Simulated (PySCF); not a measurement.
C₃H₈In, charge +1, singlet, at a GFN2-xTB geometry (such geometries of metal compounds can be far from the true shape) (all electrons, no relativity); HF/3-21G (PySCF).

Starting point, a job that works:

The PySCF input:
```python
from pyscf import gto, scf

mol = gto.M(
    atom='''
In   -0.143033    0.167458    0.291107
C    -1.092492    1.897937    1.502291
H    -1.542412    1.448947    2.387020
H    -1.836575    2.364524    0.857818
H    -0.285301    2.583397    1.758303
C     0.830008   -1.667490   -0.883966
C     1.132658   -1.316951   -2.310558
H     0.068411   -2.441781   -0.774025
H     1.718168   -1.879898   -0.285965
H     1.860521   -0.506660   -2.391360
H     0.232269   -1.058763   -2.872453
H     1.572508   -2.196165   -2.790195
''',
    basis='3-21g',
    charge=1,
    spin=0,
    verbose=4,
)

mf = scf.RHF(mol)
mf.kernel()
mf.analyze()
```

It converges to -5832.10657 Eh.

Edit:
```diff
     spin=0,
+    max_memory=4,
 )
```

Q: Predict the outcome of the edited job.

A: max_memory was typed in GB, but PySCF reads MB. The program accepts it and gives the same energy as the correct input, -5832.10657 Eh, but the run is slower: roughly 7 s of CPU time against 1 s (rough timings on shared cores), since the two-electron integrals no longer fit in the allowed memory and are recomputed in each cycle.

Edit:
```diff
 mf = scf.RHF(mol)
+mf.max_cycles = 200
+mf.conv_tol = 1e-2
 mf.kernel()
```

Q: Predict the outcome of the edited job.

A: mf.max_cycles is no attribute (max_cycle is), and conv_tol is loose. The run ends without an error, but with the wrong result: -5832.10637 Eh against -5832.10657 Eh for the correct input (0.121 kcal/mol).

Edit:
```diff
     atom='''
-In   -0.143033    0.167458    0.291107
-C    -1.092492    1.897937    1.502291
-H    -1.542412    1.448947    2.387020
-H    -1.836575    2.364524    0.857818
-H    -0.285301    2.583397    1.758303
-C     0.830008   -1.667490   -0.883966
-C     1.132658   -1.316951   -2.310558
-H     0.068411   -2.441781   -0.774025
-H     1.718168   -1.879898   -0.285965
-H     1.860521   -0.506660   -2.391360
-H     0.232269   -1.058763   -2.872453
-H     1.572508   -2.196165   -2.790195
+In   -0.14303322    0.16745762    0.29110719
+C    -1.09249249    1.89793746    1.50229124
+H    -1.54241226    1.44894701    2.38702027
+H    -1.83657458    2.36452406    0.85781776
+H    -0.28530083    2.58339691    1.75830344
+C     0.83000804   -1.66749023   -0.88396617
+C     1.13265750   -1.31695098   -2.31055771
+H     0.06841118   -2.44178137   -0.77402478
+H     1.71816766   -1.87989848   -0.28596482
+H     1.86052149   -0.50666031   -2.39136025
+H     0.23226872   -1.05876347   -2.87245317
+Hh     1.57250842   -2.19616519   -2.79019491
 ''',
```

Q: What does the program do after this edit?

A: The element symbol of atom 12 was typed as Hh. The program stops before any SCF cycle: `RuntimeError: Unsupported atom symbol HH`.
